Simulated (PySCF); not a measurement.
Job file and geometry (Å, from GFN2-xTB) of an NMR shielding run on `CC[C@@H]1CC[SiH2][C@@H](F)C1`, C₇H₁₅FSi, PySCF 2.14.0, density-fitted response routines, GIAO PBE0/pcSseg-1 NMR shielding, non-relativistic, gas phase; density fitting, a coarse starting grid and PySCF grid level 2 are the driver's defaults:

```
$ OMP_NUM_THREADS=1 python probes_run.py task.json out

{"job": {"kind": "nmr", "xc": "PBE0", "basis": "pcSseg-1"}, "charge": 0, "multiplicity": 1}
C     -2.940620     0.478495     0.434943
C     -1.856934    -0.585697     0.575770
C     -0.518595    -0.206691    -0.074955
C      0.390952    -1.439410    -0.133557
C      1.601966    -1.248068    -1.049011
Si     2.662646     0.217588    -0.479476
C      1.343248     1.541152    -0.047229
F      0.903451     2.127092    -1.235570
C      0.142762     0.950200     0.681046
H     -3.035192     0.788991    -0.603320
H     -2.722463     1.357083     1.036510
H     -3.898905     0.080496     0.762087
H     -1.691718    -0.801941     1.634191
H     -2.219195    -1.503557     0.106096
H     -0.718983     0.126014    -1.099708
H     -0.193883    -2.289536    -0.497334
H      0.726832    -1.685519     0.877552
H      1.247117    -1.076591    -2.067444
H      2.184399    -2.169982    -1.074395
H      3.396265    -0.094656     0.753569
H      3.547526     0.729798    -1.524208
H      1.751441     2.373862     0.537880
H     -0.592088     1.743710     0.831627
H      0.478234     0.606932     1.662492
```

Q: What does the program print?

A: 
```
coarse grid: 19616 points
cycle   1  E = -664.3658288757  dE =  8.214e-01  |g| = 5.975e-01  |ddm| = 4.228e+00
cycle   2  E = -664.3251593263  dE =  4.067e-02  |g| = 7.816e-01  |ddm| = 1.147e+00
cycle   3  E = -664.4442905151  dE = -1.191e-01  |g| = 7.013e-02  |ddm| = 6.793e-01
cycle   4  E = -664.4449231906  dE = -6.327e-04  |g| = 3.631e-02  |ddm| = 6.843e-02
cycle   5  E = -664.4451878416  dE = -2.647e-04  |g| = 6.132e-03  |ddm| = 3.350e-02
cycle   6  E = -664.4451952341  dE = -7.392e-06  |g| = 2.137e-03  |ddm| = 8.493e-03
final grid: 182568 points
cycle   7  E = -664.5078415434  dE = -6.884e-05  |g| = 1.157e-02  |ddm| = 3.961e-02
cycle   8  E = -664.5078187315  dE =  2.281e-05  |g| = 1.531e-02  |ddm| = 2.454e-02
cycle   9  E = -664.5078751776  dE = -5.645e-05  |g| = 1.214e-03  |ddm| = 1.425e-02
cycle  10  E = -664.5078754135  dE = -2.359e-07  |g| = 3.869e-04  |ddm| = 1.228e-03
cycle  11  E = -664.5078754388  dE = -2.528e-08  |g| = 7.445e-05  |ddm| = 3.455e-04
cycle  12  E = -664.5078754398  dE = -1.025e-09  |g| = 3.114e-05  |ddm| = 1.009e-04
cycle  13  E = -664.5078754400  dE = -2.187e-10  |g| = 3.172e-06  |ddm| = 2.519e-05
converged SCF energy = -664.5078754400

GIAO shielding tensors (ppm)
atom      isotropic    diamagn.    paramagn.     s11        s22        s33       span
  0 C      172.469     246.031     -73.562    157.367    172.634    187.405     30.038
  1 C      151.940     247.310     -95.370    133.913    149.077    172.831     38.919
  2 C      147.901     249.731    -101.830    126.584    152.287    164.832     38.248
  3 C      148.992     248.631     -99.639    134.610    143.754    168.612     34.002
  4 C      177.719     250.036     -72.317    160.227    178.141    194.790     34.563
  5 Si     398.272     879.440    -481.168    381.243    388.303    425.269     44.026
  6 C      100.247     244.341    -144.094     57.747     77.382    165.613    107.866
  7 F      418.582     476.847     -58.265    351.772    434.697    469.276    117.503
  8 C      146.085     250.374    -104.289    128.725    153.068    156.463     27.738
  9 H       30.949      30.118       0.831     26.429     29.546     36.870     10.441
 10 H       30.450      30.244       0.206     25.358     30.066     35.926     10.569
 11 H       30.524      27.257       3.267     25.586     27.584     38.401     12.815
 12 H       30.652      32.232      -1.580     26.408     30.433     35.115      8.708
 13 H       30.315      32.306      -1.991     24.533     30.777     35.636     11.103
 14 H       30.368      35.438      -5.070     27.494     30.829     32.780      5.286
 15 H       29.770      32.832      -3.062     23.769     30.296     35.245     11.476
 16 H       30.540      33.112      -2.572     26.777     30.305     34.537      7.760
 17 H       30.559      30.891      -0.332     26.770     28.477     36.431      9.661
 18 H       30.686      28.741       1.946     25.301     27.866     38.892     13.591
 19 H       27.675      28.652      -0.977     24.839     24.995     33.189      8.350
 20 H       27.545      28.052      -0.507     24.252     24.814     33.570      9.319
 21 H       26.600      28.907      -2.307     23.479     26.185     30.136      6.657
 22 H       29.079      33.288      -4.210     22.960     30.412     33.864     10.904
 23 H       30.839      33.456      -2.617     27.877     29.390     35.250      7.374
```

Q: Turn these shieldings into chemical shifts. Shifts are taken against calculated references (same method and geometry level): ¹³C (σref 186.93), ²⁹Si (σref 349.16), ¹H (σref 31.72) vs TMS; CFCl3 for ¹⁹F (σref 170.95).

A: Averaging equivalent atoms: C 6: 86.7; C 8: 40.8; C 2: 39.0; C 3: 37.9; C 1: 35.0; C 0: 14.5; C 4: 9.2; Si 5: -49.1; F 7: -247.6; H 21: 5.12; H 20: 4.17; H 19: 4.04; H 22: 2.64; H 15: 1.95; H 13: 1.40; H 14: 1.35; H 16: 1.18; H 17: 1.16; H 9/10/11: 1.08; H 12: 1.06; H 18: 1.03; H 23: 0.88 ppm. Unscaled 19F shifts against computed CFCl3 carry errors that often reach 10 to 50 ppm.

Size and cost of the density-fitted run: 235 basis functions, 48 s wall time on 1 thread of an INTEL XEON PLATINUM 8581C, shared host; peak memory 1.1 GiB.

Hardware: one thread of Intel Xeon Platinum 8581C. The machine was shared with other jobs.
